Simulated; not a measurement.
Species: Gd9+. Configuration: [Kr] 4d10 4f5 5s2 5p2.

Calculated with a radial shooting solver on a logarithmic mesh with Libxc functionals: Dirac Kohn-Sham, BLYP, spin-unpolarised, spherical densities, finite nucleus; open shells fill j = l - 1/2 first; Fermi nuclear charge, rms radius 5.1569 fm.

Energy parts (eV):
total: -306351.34
kinetic: 334115.50
electron-nucleus: -744501.56
Hartree: 110715.55
exchange-correlation: -6680.83

Orbitals (lengths in bohr, moments of r in powers of bohr; <r^-3> diverges for s and p1/2):
| orbital | occ. | eigenvalue (eV) | <r^-3> | small-component weight |
|---|---|---|---|---|
| 1s1/2 | 2 | -50196.31 | - | 5.68e-02 |
| 2s1/2 | 2 | -8407.588 | - | 1.26e-02 |
| 2p1/2 | 2 | -7991.966 | - | 1.26e-02 |
| 2p3/2 | 4 | -7295.866 | 9906 | 1.17e-02 |
| 3s1/2 | 2 | -1978.951 | - | 3.98e-03 |
| 3p1/2 | 2 | -1798.639 | - | 3.92e-03 |
| 3p3/2 | 4 | -1655.844 | 2100 | 3.66e-03 |
| 3d3/2 | 4 | -1344.049 | 352.8 | 3.54e-03 |
| 3d5/2 | 6 | -1312.939 | 313.6 | 3.47e-03 |
| 4s1/2 | 2 | -513.4691 | - | 1.28e-03 |
| 4p1/2 | 2 | -443.0067 | - | 1.21e-03 |
| 4p3/2 | 4 | -410.6588 | 477.5 | 1.12e-03 |
| 4d3/2 | 4 | -294.1262 | 69.13 | 9.62e-04 |
| 4d5/2 | 6 | -288.1703 | 60.72 | 9.38e-04 |
| 5s1/2 | 2 | -174.7363 | - | 3.56e-04 |
| 5p1/2 | 2 | -151.6841 | - | 3.17e-04 |
| 4f5/2 | 5 | -148.5014 | 10.13 | 6.41e-04 |
| 4f7/2 | 0 | -147.5573 | 9.836 | 6.33e-04 |
| 5p3/2 | 0 | -144.9850 | 99.98 | 2.98e-04 |

The highest occupied level is 4f5/2 at -148.50 eV. The electron density at the nucleus is 6.289e+05 e/bohr^3. The density falls to 0.001 e/bohr^3 at r = 2.53 bohr. For comparison, the ionisation energy in NIST's Atomic Spectra Database is 165 eV (theoretical). In exact Kohn-Sham theory the highest level is minus the ionisation energy, but local and semilocal functionals leave it too shallow, through self-interaction and a potential that decays too fast; potentials with the right tail come closer. Summed over all electrons, <r^2> = 18.71 bohr^2, which gives a Langevin (diamagnetic) susceptibility term of -14.8 x 10^-6 cm^3/mol.

Beside tabulated values, note that spin-unpolarised runs miss the spin-polarisation part of the exchange energy of open shells.

Cost: the calculation behind this needed 0.15 s on one thread (processor not recorded).
